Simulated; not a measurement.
Reactions of `CC1(C)BN1`.

Computed with an electronic-structure code on PBE0-D4/def2-TZVP structures; ΔE is electronic, products minus reactants. CCSD(T)/CBS is the MP2 limit (def2-TZVPP, def2-QZVPP) plus CCSD(T) − MP2 in def2-TZVPP, frozen cores. This one scheme is used for every species, atoms too. Double bonds are as drawn, so ΔE can hold a change between cis and trans. No spin–orbit coupling; open shells (•) take unrestricted orbitals. Spin–orbit coupling would lower the free atoms: a little for B, C. def2 core potentials past Kr. Bonds to I, Sn are less sure, by a few kJ/mol each and by 10 to 20 or more in all where they break to atoms, as the def2 sets lack core-valence functions. One conformer a species, not always the lowest.

Problem. Order these by ΔE at CCSD(T)/CBS, lowest first. (Estimate.)
A. `CC1(C)BN1` → `NCC1BC1`
B. `CC1(C)BN1` → B• + 3 C• + 8 H• + N•
C. `CC1(C)BN1` + `N[CH2][SnH3]` → `CN[CH2][SnH3]` + `CC1BN1`
D. `CC1(C)BN1` → `BNC(=C)C`
E. `CC1(C)BN1` → `BNCC=C`
F. `CC1(C)BN1` → `CC1BN1` + `[CH2]` (triplet)
G. `CC1(C)BN1` + `C/C=C/I` → `C/C=C(\C)I` + `CC1BN1`
H. `CC1(C)BN1` + H₂ → `CC1BN1` + CH₄

Solution. D (-98.9 kJ/mol), E (-67.7 kJ/mol), H (-56.9 kJ/mol), G (-1.4 kJ/mol), C (+35.1 kJ/mol), A (+125.8 kJ/mol), F (+446.2 kJ/mol), B (+5080.4 kJ/mol).

Largest T1 diagnostic: 0.014, for B•.

Wall-clock times of runs on species here (2 to 13 atoms): PBE0-D4/def2-TZVPP single point (12 runs), 0.05 to 4.2 s each; CCSD(T)/def2-TZVPP single point (12 runs), 0.1 s to 5.4 min each. They ran on 2 to 4 threads of various AMD EPYC, Arm Neoverse and Intel Xeon processors (where recorded). Some hosts were shared, so the times are rough. The program was a development build.
